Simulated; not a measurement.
`C=CC(=C)[SiH3]` + `CB(O)[SiH2]I` → `CB(O)[SiH2][SiH3]` + `C=CC(=C)I`  (formal exchange of groups at the Si–C bond)

Isolated molecules relaxed with PBE0-D4/def2-TZVP; ΔE leaves out vibrations. CCSD(T)/CBS adds triple-zeta CCSD(T) − MP2 to the extrapolated MP2 energy (def2 sets, frozen cores). Functionals use def2-TZVPP. def2 core potentials past Kr. For I outer-core shells are correlated without core-valence functions, which leaves a few kJ/mol of doubt a bond. Each species was taken in one conformer, which may not be the lowest.

CCSD(T)/CBS gives +119.8 kJ/mol.

Problem. Another level gave +103.2 kJ/mol. Which?
A. B2PLYP/def2-TZVPP
B. PBE0-D4/def2-TZVPP
C. ωB97M-V/def2-TZVPP
D. PBE-D4/def2-TZVPP

Solution. D. PBE-D4 103.2, PBE0-D4 114.2, B2PLYP 119.6, ωB97M-V 126.4 kJ/mol.

Largest T1 diagnostic among the species: 0.014.

In def2-TZVPP, CCSD(T) changes the Hartree–Fock value by −32.0 kJ/mol (the triples alone add −4.8 kJ/mol) and MP2 changes it by −25.8 kJ/mol. From PBE to PBE0 (25 % exact exchange), in def2-TZVPP and without D4, ΔE moves by +11.1 kJ/mol.

CCSD(T)/CBS has its own doubt, a few kJ/mol and more with outer-core shells, so smaller differences from it don't rank the levels.

Wall times of runs on species here (10 to 14 atoms): PBE-D4/def2-TZVPP single point (4 runs), 1.1 to 2.4 s each; PBE0-D4/def2-TZVP vibrational analysis, 2.7 min. They ran on 4 threads of various AMD EPYC, Arm Neoverse and Intel Xeon processors. The hosts were shared, so the times are rough. The program was a development build.
